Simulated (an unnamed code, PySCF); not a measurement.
Series diradicals and antiaromatic rings, computed as singlets and as triplets. Isolated molecules, 0 K electronic values unless said otherwise. One relaxed conformer stands for each flexible species; it need not be the lowest. Strings in code marks are SMILES.

Quantity: adiabatic spin-state energy, in kcal/mol.

Level 1: B3LYP-D3(BJ)/def2-TZVP (PySCF)
Level 2: PBE-D3(BJ)/def2-TZVP // B3LYP-D3(BJ)/def2-TZVP (PySCF)
Level 3: PBE/cc-pVTZ // B3LYP-D3(BJ)/def2-TZVP (unnamed code)
Level 4: BP86/6-31G* // B3LYP-D3(BJ)/def2-TZVP (PySCF)

```csv
species,level 1,level 2,level 3,level 4
`B1C=CC=C1`: multiplicity 3 minus multiplicity 1,19.2,18.0,18.0,17.5
`C1=CC=C1`: multiplicity 3 minus multiplicity 1,5.96,5.32,5.43,4.86
`[CH2]S[CH2]`: multiplicity 3 minus multiplicity 1,25.3,29.9,28.3,25.0
```
